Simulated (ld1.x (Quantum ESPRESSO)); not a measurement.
# Br: TM pseudisation with LDA (PZ), scalar-relativistic reference atom.

ld1.x (Quantum ESPRESSO) 7.5 input, shortened:

```
&input
   title='Br', zed=35., rel=1, dft='PZ', iswitch=3,
   config='[Ar] 3d10 4s2 4p4 4f-2'
 /
 &inputp
   pseudotype=2, tm=.true., lloc=2,
   nlcc=.false.
 /
4
3S  1  0   2.00   0.00  0.80  0.80  0.0
3P  2  1   6.00   0.00  0.50  0.50  0.0
4F  4  3  -2.00  -0.15  0.60  0.60  0.0
3D  3  2  10.00   0.00  0.55  0.55  0.0
 &test
   configts(1)='3s2 3p6 3d10 4s2 4p4'
 /
```

Occupied shells without a wave of their own: 4p, 4s. They enter only through the test configuration that unscreens the potential.

All-electron outer shells of the reference configuration (LDA (PZ), scalar-relativistic, ld1.x):

```tsv
shell	level (eV)	outermost node (bohr)	outermost maximum (bohr)
2p	-1539.16	–	0.13
3s	-248.42	0.23	0.48
3p	-184.43	0.21	0.48
3d	-78.20	–	0.43
4s	-30.59	0.67	1.39
4p	-17.64	0.70	1.62
```

**Question.** Does this generation succeed?

**Answer.** No. ld1.x (Quantum ESPRESSO) 7.5 stopped with "run_pseudo: Errors in PS-KS equation": the pseudo-atom solver did not find the valence states with the expected number of nodes, which is the usual sign of a ghost state. Before that it printed "Warning: n=2, l=0 expected 1 nodes, found 2".

Timing: the calculation behind this lasted 1 s of wall time on one thread (processor not recorded).
